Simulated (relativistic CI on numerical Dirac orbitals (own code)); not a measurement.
**What each ingredient does to the levels of Hs88+**

Base calculation: Dirac-Coulomb-Breit CI, separate exchange-only KLI orbitals for each configuration, a model potential for QED, unscaled Slater integrals.

Configuration list (outside the closed core [Ne]): 3s²3p⁶3d², 3s²3p⁵3d³, 3s3p⁶3d³, 3s²3p⁶3d4s, 3s²3p⁶3d4p, 3s²3p⁶3d4d, 3s²3p⁵3d²4s, 3s²3p⁶3d4f, 3s²3p⁶4s², 3s²3p⁵3d²4p, 3s²3p⁶4s4p, 3p⁶3d⁴, 3p⁵3d⁵, 3p⁵3d⁴4s. Double excitations out of closed p, d and f shells are left out; levels of such configurations are missing from the list, as are those of other unlisted configurations, and high levels can miss mixing partners. These lack a partner that the ground configuration has and come out too high: 3s²3p⁵3d²4p.

The lowest level and the first level of each name with at least 55 % of one term (blank where a level has no safe partner in the second run):

| Level | Base (eV) | Shift (eV) |
| --- | --- | --- |
| 3s²3p⁶3d² ³F2 | 0.00 | 0.00 |
| 3s²3p⁶3d² ³P0 | 42.41 | 0.00 |
| 3s²3p⁶3d² ³F3 | 431.73 | 0.00 |
| 3s²3p⁶3d² ¹G4 | 453.36 | 0.00 |
| 3s²3p⁶3d² ³P1 | 459.27 | 0.00 |
| 3s²3p⁶3d² ³F4 | 876.03 | +0.01 |
| 3s²3p⁶3d² ¹S0 | 932.37 | 0.00 |
| 3s²3p⁵3d³ ³I°7 | 1324.15 | -0.84 |

At this charge energies of transitions that change n are usually good to better than 1 %, and those within a shell (Δn = 0) to a few per cent.

(1) One thing was changed in a second run, which moved the levels as shown. Which?
A. Breit term removed
B. only the first 3 configurations
C. configuration mixing switched off
D. one mean potential for all configurations
E. QED terms removed

Results:

(1) D. One mean potential for all configurations. One potential for all configurations removes the relaxation of the orbitals, which moves whole configurations and changes the integrals a little.

LS names give the leading component of a level, which can be under half, so a name can repeat, a term be missing and a line seem to break the LS rules.

Of two timed runs behind this, the shorter took 1.1 s of wall time and the longer 1.4 s, on one thread of Arm Neoverse N1. The hosts were shared with other jobs, which can slow a run.
